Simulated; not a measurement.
Which isomer of CH3BI gives these data?

These gas-phase data were calculated for one isomer of CH3BI at PBE0-D3(BJ)/def2-SVP (harmonic, unscaled wavenumbers; equilibrium rotational constants with average atomic masses):

```
rotational constants            : 45.21, 3.275, 3.054 GHz
all wavenumbers above 1500 cm⁻¹ : 3216, 2681, 2580
```

Candidates:

(1) `[CH2]BI`, a doublet
(2) `C[B]I`, a doublet
(3) `B[CH]I`, a doublet

**Question.** Which structure fits?

**Answer.** Candidate (3). The band at 2681 cm⁻¹ lies where the B–H stretch is expected; (2) has no mode between 2350 and 2900 cm⁻¹. 2 modes lie between 2350 and 2900 cm⁻¹, one for each B–H bond, while (1) has 1.

The same quantities for all candidates:

```tsv
	rotational constants (GHz)	wavenumbers above 1500 cm⁻¹	E above the lowest, PBE0-D3(BJ)/def2-SVP (kcal/mol)
(1)	42.78, 3.096, 2.887	3255, 3151, 2672	0.0
(2)	59.87, 2.808, 2.727	3157, 3119, 3030	6.4
(3)	45.21, 3.275, 3.054	3216, 2681, 2580	26.6
```

Each candidate is one conformer. Open shells are spin-unrestricted. Atoms past krypton carry core potentials. Programs: an electronic-structure code.

Time and hardware: 6 timed runs behind this (inputs of 6 atoms) took 25 to 88 s of wall time each (median 79 s), on one thread of Arm Neoverse V1. Launch command: `dft run input.yaml --threads 1 --pin off --max-ram 2610MiB --events-out events.jsonl --progress --plain --runs-dir runs`. The hosts were shared, so the times are rough. The program was a development build.
